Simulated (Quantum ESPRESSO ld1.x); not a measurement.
The numbers below are computed, except where a source is named.
Problem. All-electron atom: the actinium ion Ac4+ in [Hg] 6p4 7s1 (not the ground configuration). Level of theory: scalar-relativistic Kohn-Sham, LDA (Slater exchange, VWN5 correlation), spin-unpolarised, spherical densities, point nucleus (ld1.x of Quantum ESPRESSO 7.5). Some entries of the table are withheld. Estimate them.

orbital  occ.  eigenvalue (hartree)  r(max) (bohr)  <r^2> (bohr^2)
1s          2              -3935.30       0.008610       0.0002870
2s          2              -727.750        0.05079        0.004308
2p          6              -611.318        0.04304        0.003793
3s          2              -182.582         0.1435         0.02762
3p          6              -149.996         0.1455         0.02928
3d         10                   (1)         0.1187         0.02432
4s          2              -46.4499         0.3203          0.1287
4p          6              -35.7941         0.3410          0.1494
4d         10              -24.6001         0.3447          0.1641
4f         14              -12.5483         0.3016          0.1687
5s          2                   (2)         0.6730          0.5682
5p          6              -7.90182            (3)          0.7246
5d         10              -4.40241         0.8560           1.038
6s          2              -2.87900          1.441           2.674
6p          4              -2.05788          1.693           3.786
6d          0              -1.21508          2.225           6.800
7s          1              -1.12225          3.039           11.06
7p          0              -0.87635          3.611           15.35

Solution. 
(1) 3d eigenvalue (hartree): -120.307
(2) 5s eigenvalue (hartree): -11.1320
(3) 5p r(max) (bohr): 0.7478

The run behind this took 0.81 s on one thread of Intel Xeon at 2.6 GHz. The host was shared, so the time is rough.
